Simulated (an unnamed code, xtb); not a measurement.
One start relaxed at several levels (xtb for GFN2-xTB, else the unnamed code in def2-TZVP; correlated levels with the program's default frozen cores; the unnamed code runs restricted): [BClH]+ (intended: bonds B1–Cl2, B1–H3), every atom displaced at random, sigma 0.20 A.

```xyz
3

B      0.3150    -0.1447    -0.0494
Cl    -0.2990     0.9789    -0.7376
H     -0.0160    -0.8343     0.7869
```
Charge +1, spin multiplicity 1.

Bonds are judged by distance (1.2 times the sum of covalent radii, 1.32 for bridging hydrogen, 1.5 where pieces are held stiffly; atoms across a flat four-ring of two O, N, S or halogen bridges, and doubly bridged s-block atoms, are not joined).

```csv
level,first stationary point,lowering from it (kcal/mol),final structure,point group,B–Cl bonds (Å),B–H bonds (Å),lowest mode (cm⁻¹),"rough cost (core-s, shared machine)"
GFN2-xTB,minimum,0.0,same bonds,C∞v,1.513,1.161,648,-
HF,minimum,0.0,same bonds,C∞v,1.591,1.165,770,10
MP2,minimum,0.0,same bonds,C∞v,1.592,1.172,722,30
CCSD(T),minimum,0.0,same bonds,C∞v,1.596,1.175,711,200
```
